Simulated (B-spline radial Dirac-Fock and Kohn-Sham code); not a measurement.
**The Nb-like isoelectronic sequence (41 electrons), Z = 83 to 96**

Calculated with a B-spline atomic structure program, using Dirac-Fock energy differences between relaxed states, corrected for Breit and QED terms. Binding energies in eV, tabulated ground configurations ([Kr] 4d5 throughout). No correlation.

```
  ion       2s    2p3/2      3s   3d5/2  outermost level  NIST ionisation energy
Bi⁴²⁺  18367.6  15392.7  5927.9  4504.0      2105.2 (4d)                2090 ± 4
Po⁴³⁺  18979.3  15855.2  6150.1  4671.6      2193.4 (4d)                2177 ± 4
At⁴⁴⁺  19605.4  16324.8  6377.5  4842.1      2283.4 (4d)                2266 ± 4
Rn⁴⁵⁺  20245.3  16801.8  6610.0  5015.6      2375.2 (4d)                2357 ± 4
Fr⁴⁶⁺  20900.7  17285.9  6848.0  5192.1      2468.8 (4d)                2450 ± 4
Ra⁴⁷⁺  21571.2  17777.3  7091.5  5371.7      2564.2 (4d)                2544 ± 4
Ac⁴⁸⁺  22257.8  18275.9  7340.6  5554.2      2661.3 (4d)                2639 ± 4
Th⁴⁹⁺  22959.4  18781.9  7595.2  5739.7      2760.3 (4d)                2737 ± 4
Pa⁵⁰⁺  23678.7  19295.1  7855.9  5928.1      2861.0 (4d)                2837 ± 4
 U⁵¹⁺  24413.1  19815.7  8122.1  6119.6      2963.5 (4d)                2938 ± 4
Np⁵²⁺  25167.0  20343.5  8394.9  6314.1      3067.8 (4d)                3041 ± 4
Pu⁵³⁺  25936.2  20878.7  8673.3  6511.5      3173.9 (4d)                3146 ± 5
Am⁵⁴⁺        ?        ?       ?       ?                ?                       ?
Cm⁵⁵⁺  27533.8  21971.1  9250.2  6915.4      3391.5 (4d)                3360 ± 5
```

Question: Fill in the row of Am⁵⁴⁺.

Answer: 2s 26725.0, 2p3/2 21421.3, 3s 8958.4, 3d5/2 6712.0, outermost 3281.8 (4d), NIST 3251 ± 5 eV.

NIST's values are for the lowest levels; a dash marks a value that is missing or belongs to another shell. Their kind here: theoretical. Where a p, d or f shell is open in either ion the computed value averages over both j values and all terms, while the table refers to the lowest levels; that difference holds spin-orbit splitting (largest in heavy or highly charged ions), term energies where several electrons share open shells, and correlation, and it can reach 10 % or more.
